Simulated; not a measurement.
`C#C[SiH](Cl)Cl` + `FC1C=CC1` → `C#C[Si](F)(Cl)Cl` + `C1=CCC1` at 500 K and 1 bar (formal exchange of groups at the Si–H bond).

Isolated molecules relaxed with PBE0-D4/def2-TZVP; ΔE leaves out vibrations. CCSD(T)/CBS is the MP2 limit (def2-TZVPP, def2-QZVPP) plus CCSD(T) − MP2 in def2-TZVPP, frozen cores.

```json
{"species": "`C#C[SiH](Cl)Cl`", "CCSD(T)/CBS energy (Eh)": "-1285.99086", "H − E (kJ/mol)": "124.2", "S (J/(mol·K))": "397.5"}
{"species": "`FC1C=CC1`", "CCSD(T)/CBS energy (Eh)": "-254.94515", "H − E (kJ/mol)": "242.1", "S (J/(mol·K))": "335.6"}
{"species": "`C#C[Si](F)(Cl)Cl`", "CCSD(T)/CBS energy (Eh)": "-1385.25733", "H − E (kJ/mol)": "114.1", "S (J/(mol·K))": "420.0"}
{"species": "`C1=CCC1`", "CCSD(T)/CBS energy (Eh)": "-155.75974", "H − E (kJ/mol)": "257.5", "S (J/(mol·K))": "305.2"}
```

H − E and S are ideal-gas, rigid-rotor, harmonic terms from PBE0-D4/def2-TZVP, for one conformer and one mirror image of each species. 1 Eh = 2625.50 kJ/mol, R = 8.31446 J/(mol·K).

Task: By hand: ΔE, ΔH, ΔS and ΔG.

Result: ΔE = (-1385.25733) + (-155.75974) − (-1285.99086) − (-254.94515) = -0.08106 Eh = -212.8 kJ/mol. Δ(H − E) = 114.1 + 257.5 − 124.2 − 242.1 = 5.3, so ΔH = -207.5 kJ/mol. ΔS = 420.0 + 305.2 − 397.5 − 335.6 = -7.9 J/(mol·K). ΔG = -207.5 − 500 × (-7.9)/1000 = -203.6 kJ/mol.

Task: By hand: the equilibrium constant, and the temperature at which ΔG would vanish if ΔH and ΔS stayed fixed.

Result: log₁₀ K = −ΔG/(RT ln 10) = 21.3. ΔG = 0 at ΔH/ΔS = 26266 K, far beyond where these terms or the molecules hold.

The number of gas molecules stays the same, so ΔS is small and ΔH decides. A doubt of 5 kJ/mol in ΔE shifts log₁₀ K by 0.5 here. Other conformers and mirror images would add mixing entropy, several J/(mol·K) or more a flexible species. These are equilibria of isolated gas molecules and say nothing of rates. Largest T1 diagnostic: 0.011 (customary marks: 0.02 for closed shells, 0.045 for open ones).

Wall times of runs on species here (7 to 10 atoms): PBE0-D4/def2-TZVPP single point (4 runs), 1.6 to 8 s each; MP2/def2-QZVPP single point (4 runs), 8.5 to 39 s each; PBE0-D4/def2-TZVP relaxation (4 runs), 14 to 54 s each; CCSD(T)/def2-TZVPP single point (4 runs), 30 s to 3.1 min each; PBE0-D4/def2-TZVP vibrational analysis (4 runs), 66 s to 4.8 min each. They ran on 2 to 4 threads (processor not recorded). The program was a development build.
